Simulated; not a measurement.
Reaction (substitution at a C–N bond): `C=CCN[SiH3]` + acetic acid → `C=CCOC(C)=O` + `N[SiH3]`

Calculated with an electronic-structure code (gas phase, PBE0-D4/def2-TZVP geometries, no zero-point term in ΔE). CCSD(T)/CBS is the MP2 limit (def2-TZVPP, def2-QZVPP) plus CCSD(T) − MP2 in def2-TZVPP, frozen cores. This one scheme is used for every species. Each species was taken in one conformer, which may not be the lowest.

```
         level  ΔE (kcal/mol)
 HF/def2-TZVPP            0.5
CCSD/CBS(def2)            1.1
```

**Question.** What does CCSD(T)/CBS give? (Estimate.)

**Answer.** The calculation gave: +0.9 kcal/mol. The listed levels differ from it by -0.4, 0.2 kcal/mol.

Largest T1 diagnostic among the species: 0.015.

CCSD(T)/CBS has its own doubt, a few kJ/mol and more with outer-core shells, so smaller differences from it don't rank the levels.

Wall-clock time of a run on species here: CCSD(T)/def2-QZVPP single point, 49 s. It ran on 4 threads of Arm Neoverse V2. Shared host; development build.
